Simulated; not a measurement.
Species: the mendelevium ion Md5+. Configuration: [Rn] 5f10. All-electron calculation, Dirac Kohn-Sham, BLYP, spin-unpolarised, spherical densities, point nucleus; open shells fill j = l - 1/2 first. Program: a radial shooting solver on a logarithmic mesh with Libxc functionals.

Radial electron density D(r) = 4 pi r^2 rho(r):

```
   r/bohr * D(r) (the largest magnitude, 199, reaches the edge; | marks zero)
 0.002456 |                           *
 0.002836 |                              *
 0.003275 |                                 *
 0.003813 |                                     *
 0.004404 |                                        *
 0.005086 |                                          *
 0.005873 |                                            *
 0.006783 |                                             *
 0.007896 |                                             *
  0.00912 |                                            *
  0.01053 |                                          *
  0.01216 |                                         *
  0.01405 |                                       *
  0.01635 |                                       *
  0.01889 |                                        *
  0.02181 |                                           *
  0.02519 |                                               *
  0.02909 |                                                   *
  0.03387 |                                                      *
  0.03911 |                                                      *
  0.04517 |                                                   *
  0.05217 |                                               *
  0.06024 |                                            *
  0.06958 |                                             *
    0.081 |                                                *
  0.09354 |                                                     *
    0.108 |                                                      *
   0.1248 |                                                 *
   0.1441 |                                          *
   0.1677 |                                    *
   0.1937 |                                   *
   0.2237 |                                       *
   0.2584 |                                        *
   0.2984 |                                    *
   0.3474 |                          *
   0.4012 |                  *
   0.4633 |               *
   0.5351 |              *
    0.618 |             *
   0.7194 |           *
   0.8308 |         *
   0.9595 |       *
    1.108 |     *
     1.28 |   *
    1.478 |  *
    1.721 | *
    1.987 |*
    2.295 *
     2.65 *
    3.061 *
    3.563 *
    4.115 *
    4.752 *
```

D(r) has 4 maxima, at r = 0.00723, 0.0364, 0.104, 0.250 bohr, and minima at 0.0157, 0.0642, 0.180 bohr, inside which lie 2.13, 10.75, 30.23 electrons.

Timing: the run behind this took 0.2 s of wall time on one thread (processor not recorded).
